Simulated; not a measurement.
Exchange energies: the exact (Fock) value of the Kohn-Sham orbitals and density-functional approximations, as 100 (|E| - |E exact|)/|E exact|, negative where the magnitude is too small. Species: O4+ [He] 2s2; Sb3+ [Kr] 4d10 5s2; I2+ [Kr] 4d10 5s2 5p3; S4+ [Ne] 3s2; Mo [Kr] 4d5 5s1. All-electron calculation, non-relativistic Kohn-Sham, exchange-only PBE, spin-polarised, spherical densities, point nucleus. Program: a radial shooting solver on a logarithmic mesh with Libxc functionals. Every spin shell is full or empty, so the densities are truly spherical. Functionals are evaluated on that one density, not self-consistently.

functional,O4+,Sb3+,I2+,S4+,Mo
exact (hartree),-5.94318,-162.906,-173.344,-23.4903,-119.742
LDA,-12.69,-4.83,-4.76,-8.18,-5.17
B88,-0.13,+0.03,+0.01,+0.05,+0.08
PBE,-0.92,-0.42,-0.44,-0.50,-0.39
RPBE,+0.61,-0.23,-0.25,+0.11,-0.16
PW91,-0.60,0.00,-0.02,-0.08,+0.04
OPTX,-0.01,+1.26,+1.28,+0.03,+1.08
SOGGA,-5.35,-2.26,-2.25,-3.59,-2.38
G96,-0.11,+0.35,+0.34,+0.12,+0.38
APBE,+0.64,+0.31,+0.29,+0.68,+0.40
TPSS,+0.52,-0.29,-0.32,+0.27,-0.16
revTPSS,+0.31,-0.92,-0.94,-0.41,-0.83
MS2,+0.57,-0.59,-0.61,+0.15,-0.47
TASK,-2.98,-2.22,-2.21,-3.09,-2.31
MVS,-0.63,+0.07,+0.06,-0.31,+0.07

Run times: 5 timed runs behind this took 0.12 to 0.31 s of wall time each (median 0.28 s), on one thread (processor not recorded).
